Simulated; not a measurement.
One change: `C[O][Hf]1234([Cl])([N](C)C)[C@H]5[C@@H]1[C@@H]2[C@@H]3[C@H]54` becomes `C[O][Zr]1234([Cl])([N](C)C)[C@H]5[C@@H]1[C@@H]2[C@@H]3[C@H]54`.

PBE0-D4/def2-TZVP geometries, multiplicity 1. Each molecule was computed in one conformer, which needn't be the lowest.

Elements past krypton have def2 core potentials.

```csv
property,`C[O][Hf]1234([Cl])([N](C)C)[C@H]5[C@@H]1[C@@H]2[C@@H]3[C@H]54`
HOMO–LUMO gap (PBE/def2-TZVPP) / eV,3.76
HOMO energy (B3LYP/def2-TZVPP) / eV,-5.93
HOMO energy (PBE/def2-TZVPP) / eV,-4.96
LUMO energy (PBE/def2-TZVPP) / eV,-1.20
HOMO–LUMO gap (PBE0/def2-TZVPP) / eV,5.80
LUMO energy (B3LYP/def2-TZVPP) / eV,-0.53
```

Problem. Give the same properties after the change, and the shifts. (An estimate is asked.)

Solution. The program gave:
```
                            property  `C[O][Zr]1234([Cl])([N](C)C)[C@H]5[C@@H]1[C@@H]2[C@@H]3[C@H]54`  shift
 HOMO–LUMO gap (PBE/def2-TZVPP) / eV                                                             3.56  -0.20
 HOMO energy (B3LYP/def2-TZVPP) / eV                                                            -6.00  -0.07
   HOMO energy (PBE/def2-TZVPP) / eV                                                            -5.04  -0.08
   LUMO energy (PBE/def2-TZVPP) / eV                                                            -1.48  -0.28
HOMO–LUMO gap (PBE0/def2-TZVPP) / eV                                                             5.58  -0.22
 LUMO energy (B3LYP/def2-TZVPP) / eV                                                            -0.82  -0.29
```

With PBE0 the HOMO falls by 0.06 eV and the LUMO falls by 0.28 eV, so the gap narrows by about 0.22 eV. PBE moves the HOMO by -0.08 eV and ωB97M-V by -0.05 eV.

B3LYP here is the variant with VWN-RPA as its local correlation; programs differ in this.

Positive LUMOs are unbound, so they and the gaps depend on the basis.

Wall times of runs on species here (26 atoms): PBE0-D4/def2-TZVPP single point (2 runs), 2.5 to 7 s each; B97M-V/def2-TZVPP single point (2 runs), 3.8 to 10 s each; wB97M-V/def2-TZVPP single point (2 runs), 4.9 to 11 s each; PBE0-D4/def2-TZVP relaxation (2 runs), 58 to 75 s each. They ran on one NVIDIA H100 GPU, with 11 threads of AMD EPYC 7R13. The hosts were shared with other jobs. The program was a development build.
